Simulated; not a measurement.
Values are calculated unless marked as measured or tabulated.
Kinetic energies: the exact non-interacting value of the Kohn-Sham orbitals and orbital-free approximations, in hartree. Species: Re2+ [Xe] 4f14 5d5; In+ [Kr] 4d10 5s2. Level of theory: non-relativistic Kohn-Sham, LDA (Slater exchange, Perdew-Wang correlation), spin-polarised, spherical densities, point nucleus (a radial shooting solver on a logarithmic mesh with Libxc functionals). Every spin shell is full or empty, so the densities are truly spherical. Functionals are evaluated on that one density, not self-consistently.

functional,Re2+,In+
exact,15773.9,5733.75
Thomas-Fermi,15025,5428.7
von Weizsacker,5707.4,2396.1
TF + vW,20732,7824.8
TF + vW/9,15659,5694.9
TF + vW/5,16166,5907.9
LC94,15771,5737.7
APBEK,15776,5740.9
revAPBEK,15798,5751.2
Perdew 92,15660,5695.4
Thakkar,15648,5701.4
Pearson,15633,5680.9
LKT,18340,6840.8
PG1,17774,6603.6
DePristo-Kress,15738,5728.6
Ernzerhof,15693,5711.0

Timing: of two timed runs behind this, the shorter took 0.16 s of wall time and the longer 0.21 s, on one thread (processor not recorded).
